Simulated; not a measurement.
Al(SeMe2)Et3 (C8H21AlSe), 31 atoms. Hardware: 4 threads of AMD EPYC on a shared host.

The 6-31G sets use Cartesian d functions. Correlated methods freeze 22 core orbitals; core or outer-core shells of Se are correlated, in sets that lack core-valence functions.

Q: How many basis functions does each of these runs have, and roughly what does it cost? MP2/def2-SVP, charge 0 singlet, energy, from earlier orbitals; PBE-D4/def2-SVP, charge 0 singlet, energy, from earlier orbitals; PBE-D4/def2-SVP, charge 0 triplet at the geometry of the charge 0 singlet, energy, from earlier orbitals; r2SCAN-D4/def2-SVP, charge 0 triplet at the geometry of the charge 0 singlet, energy, from earlier orbitals; HF/def2-TZVP, charge 0 singlet, energy, from earlier orbitals; PBE0-D4/def2-SVP, charge 0 singlet, energy, from earlier orbitals; B3LYP-D4/6-31G, charge 0 singlet, energy; PBE-D4/def2-TZVP, charge 0 singlet, energy, from earlier orbitals; HF/6-31G, charge 0 singlet, energy; PBE0-D4/def2-SVP, charge 0 triplet at the geometry of the charge 0 singlet, energy; BHLYP-D4/def2-SVP, charge 1 doublet at the geometry of the charge 0 singlet, energy, from earlier orbitals; BHLYP-D4/def2-SVP, charge -1 doublet at the geometry of the charge 0 singlet, energy, from earlier orbitals.

A: Other jobs shared the machine, so times can vary by a factor of up to 3. A dash marks memory too small to be measured apart from the calling script's.

| run | functions | fitting or Cholesky vectors | wall time | peak host memory (GiB) |
| --- | --- | --- | --- | --- |
| HF/6-31G, charge 0 singlet, energy | 156 | 2076 | 8.6 s | – |
| PBE-D4/def2-SVP, charge 0 singlet, energy, from earlier orbitals | 267 | 3021 | 15 s | – |
| B3LYP-D4/6-31G, charge 0 singlet, energy | 156 | 2076 | 16 s | – |
| PBE0-D4/def2-SVP, charge 0 singlet, energy, from earlier orbitals | 267 | 3106 | 30 s | 1.7 |
| MP2/def2-SVP, charge 0 singlet, energy, from earlier orbitals | 267 | 2744 | 31 s | 1 |
| PBE-D4/def2-TZVP, charge 0 singlet, energy, from earlier orbitals | 459 | 3010 | 32 s | 1.2 |
| PBE-D4/def2-SVP, charge 0 triplet at the geometry of the charge 0 singlet, energy, from earlier orbitals | 267 | 3021 | 37 s | – |
| BHLYP-D4/def2-SVP, charge -1 doublet at the geometry of the charge 0 singlet, energy, from earlier orbitals | 267 | 2744 | 52 s | 1.4 |
| HF/def2-TZVP, charge 0 singlet, energy, from earlier orbitals | 459 | 3594 | 57 s | 2.9 |
| r2SCAN-D4/def2-SVP, charge 0 triplet at the geometry of the charge 0 singlet, energy, from earlier orbitals | 267 | 3021 | 77 s | – |
| PBE0-D4/def2-SVP, charge 0 triplet at the geometry of the charge 0 singlet, energy | 267 | 2744 | 90 s | 1.6 |
| BHLYP-D4/def2-SVP, charge 1 doublet at the geometry of the charge 0 singlet, energy, from earlier orbitals | 267 | 2744 | 94 s | 1.4 |
